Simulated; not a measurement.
Sg IV, 103 electrons, occupied as [Rn] 5f14 6d3 (the NIST ground configuration). All-electron calculation, scalar-relativistic Kohn-Sham, r2SCAN, spin-polarised, spherical densities, finite nucleus; open shells are filled with parallel spins first (spin-orbit coupling, left out, can overturn this in heavy ions); meta-GGA in the generalised Kohn-Sham scheme; Fermi nuclear charge, rms radius 5.97 fm (estimated from 0.836 A^(1/3) + 0.57 fm). Program: a radial shooting solver on a logarithmic mesh with Libxc functionals.

Unscreened Slater integrals over Kohn-Sham orbitals (hartree). They are taken over the spin-up orbitals.

| integral | value |
|---|---|
| F0(6d,6d) | 0.46144 |
| F2(6d,6d) | 0.24841 |
| F4(6d,6d) | 0.16663 |
| F0(6d,5f) | 0.57275 |
| F2(6d,5f) | 0.17280 |
| F4(6d,5f) | 0.087158 |
| G1(6d,5f) | 0.071528 |
| G3(6d,5f) | 0.059730 |
| G5(6d,5f) | 0.046819 |
| F0(6d,6p) | 0.52987 |
| F2(6d,6p) | 0.25887 |
| G1(6d,6p) | 0.28839 |
| G3(6d,6p) | 0.18152 |
| F0(6d,6s) | 0.55656 |
| G2(6d,6s) | 0.13531 |
| F0(5f,5f) | 1.0509 |
| F2(5f,5f) | 0.52840 |
| F4(5f,5f) | 0.34872 |
| F6(5f,5f) | 0.25765 |
| F0(5f,6p) | 0.76689 |
| F2(5f,6p) | 0.31636 |
| G2(5f,6p) | 0.17371 |
| G4(5f,6p) | 0.13337 |
| F0(5f,6s) | 0.90402 |
| G3(5f,6s) | 0.25402 |
| F0(6p,6p) | 0.65901 |
| F2(6p,6p) | 0.36147 |
| F0(6p,6s) | 0.72446 |
| G1(6p,6s) | 0.43438 |
| F0(6s,6s) | 0.82631 |

Derived for the open shells (J is the average intra-shell exchange parameter used in DFT+U). 6d: Racah B = F2/49 - 5 F4/441 = 0.003180 hartree, C = 35 F4/441 = 0.01322 hartree, C/B = 4.16, F4/F2 = 0.671, J = (F2 + F4)/14 = 0.02965 hartree.

The run behind this took 0.37 s on one thread (processor not recorded).
